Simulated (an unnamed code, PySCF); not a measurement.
Donor–acceptor adduct: BFH2 (SMILES BF) (first 4 atoms) with H2O (SMILES O); geometry from B3LYP-D3(BJ)/def2-TZVP, rigid monomers moved along the line of their centres of mass till B1···O5 is 1.61 Å.
(charge 0, multiplicity 1):
```xyz
7

B     -0.321     0.543     1.322
F     -0.586    -0.692     0.776
H      0.714     1.048     0.981
H     -1.281     1.233     1.531
O      0.052     0.093     2.826
H      0.797    -0.524     2.800
H     -0.696    -0.385     3.212
```

Monomers are frozen at their geometry in the pair; levels with a basis set take the counterpoise correction. Rows marked so take none.

Rows in 3-21G carry no dispersion term and start afresh at each structure.

Programs: unnamed code; PySCF for 3-21G rows, the dispersion terms. Each number belongs to the level named beside it.

Problem. One of these levels gives -548.2 meV for the interaction energy. Which?
A) HF/aug-cc-pVDZ
B) PBE-D4/def2-TZVPPD
C) B3LYP/def2-TZVPPD
D) B3LYP/3-21G (no counterpoise)

Solution. C, B3LYP/def2-TZVPPD. The others give -374.8 (HF/aug-cc-pVDZ), -669.8 (PBE-D4/def2-TZVPPD), -1472.1 (B3LYP/3-21G (no counterpoise))
